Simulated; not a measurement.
Values are calculated unless marked as measured or tabulated.
Species: Ra75+. Configuration: [Ne] 3s2 3p1.

Level of theory: scalar-relativistic Kohn-Sham, PBE, spin-polarised, spherical densities, finite nucleus; open shells are filled with parallel spins first (spin-orbit coupling, left out, can overturn this in heavy ions); Fermi nuclear charge, rms radius 5.7211 fm (a radial shooting solver on a logarithmic mesh with Libxc functionals).

Energy parts (hartree):
| part | energy |
|---|---|
| total | -17482.8295 |
| kinetic | 21126.7506 |
| electron-nucleus | -39695.6428 |
| Hartree | 1274.3712 |
| exchange-correlation | -188.3085 |

Orbitals (lengths in bohr, moments of r in powers of bohr; r(max) is where P^2 peaks; r(90%) holds 90 % of the orbital's charge):
orbital,occ.,eigenvalue (hartree),<r>,<r^4>,r(90%),r(max)
1s up,1,-4087.008,0.01456,2.467e-07,0.0268,0.008783
1s down,1,-4086.825,0.01456,2.466e-07,0.0268,0.008783
2s up,1,-951.7090,0.06052,0.00003265,0.0941,0.05135
2s down,1,-951.5641,0.06051,0.00003261,0.0941,0.05136
2p up,3,-842.7465,0.05554,0.00002788,0.0905,0.04326
2p down,3,-842.5492,0.05554,0.00002786,0.0905,0.04327
3s up,1,-387.5278,0.1464,0.0008800,0.213,0.1390
3s down,1,-386.8122,0.1465,0.0008815,0.213,0.1390
3p up,1,-355.9276,0.1464,0.0009312,0.217,0.1386
3p down,0,-355.2226,0.1464,0.0009331,0.217,0.1386
3d up,0,-333.6672,0.1298,0.0006168,0.197,0.1104
3d down,0,-333.0882,0.1298,0.0006166,0.197,0.1102
4s up,0,-207.1760,0.2724,0.009617,0.384,0.2757
4s down,0,-206.8890,0.2726,0.009641,0.384,0.2758

The highest occupied level is 3p up at -9685.3 eV. For comparison, the ionisation energy in NIST's Atomic Spectra Database is 10360 eV (theoretical). In exact Kohn-Sham theory the highest level is minus the ionisation energy, but local and semilocal functionals leave it too shallow, through self-interaction and a potential that decays too fast; potentials with the right tail come closer. The electron density at the nucleus is 4.845e+06 e/bohr^3 (large components only). Spin moment in Bohr magnetons: 1. Summed over all electrons, <r^2> = 0.1057 bohr^2, which gives a Langevin (diamagnetic) susceptibility term of -0.0837 x 10^-6 cm^3/mol. The density falls to 0.001 e/bohr^3 at r = 0.45 bohr.

Run time: the calculation behind this took 0.11 s (wall time) on one thread (processor not recorded).
